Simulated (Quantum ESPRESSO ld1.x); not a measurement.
Q: The mendelevium ion Md21+, 80 electrons, occupied as [Hg]. All-electron calculation, Dirac Kohn-Sham, relativistic LDA (MacDonald-Vosko exchange, VWN5 correlation), spin-unpolarised, spherical densities, point nucleus. Program: ld1.x of Quantum ESPRESSO 7.5. Some entries of the table are withheld. Estimate them.

orbital,occ.,eigenvalue (eV),<1/r> (bohr^-1),<r^2> (bohr^2)
1s1/2,2,-145507.806,147.2,(1)
2s1/2,2,-28609.599,38.00,0.002898
2p1/2,2,-27664.934,37.75,0.001955
2p3/2,4,-21603.956,25.32,0.003109
3s1/2,2,-7804.802,13.64,0.01883
3p1/2,2,-7380.677,13.49,0.01676
3p3/2,4,-5947.034,10.18,0.02275
3d3/2,4,-5311.294,(2),0.01684
3d5/2,6,-5036.707,(3),0.01840
4s1/2,2,-2447.704,5.860,0.08536
4p1/2,2,-2252.419,5.735,0.08414
4p3/2,4,-1858.500,4.595,0.1094
4d3/2,4,-1558.837,4.432,0.1057
4d5/2,6,-1488.776,4.221,0.1133
4f5/2,6,-1093.065,3.997,0.1007
4f7/2,8,-1073.228,3.918,0.1041
5s1/2,2,-923.443,2.727,0.3333
5p1/2,2,-840.868,2.620,0.3505
5p3/2,4,-729.641,2.204,0.4423
5d3/2,4,-607.297,2.037,0.4961
5d5/2,6,-589.067,1.961,0.5253
6s1/2,2,-457.648,(4),1.094

A: 
(1) 1s1/2 <r^2> (bohr^2): 0.0001999
(2) 3d3/2 <1/r> (bohr^-1): 10.09
(3) 3d5/2 <1/r> (bohr^-1): 9.492
(4) 6s1/2 <1/r> (bohr^-1): 1.430

Timing: the run behind this took 0.96 s of wall time on one thread of Intel Xeon at 2.6 GHz. The host was shared, so the time is rough.
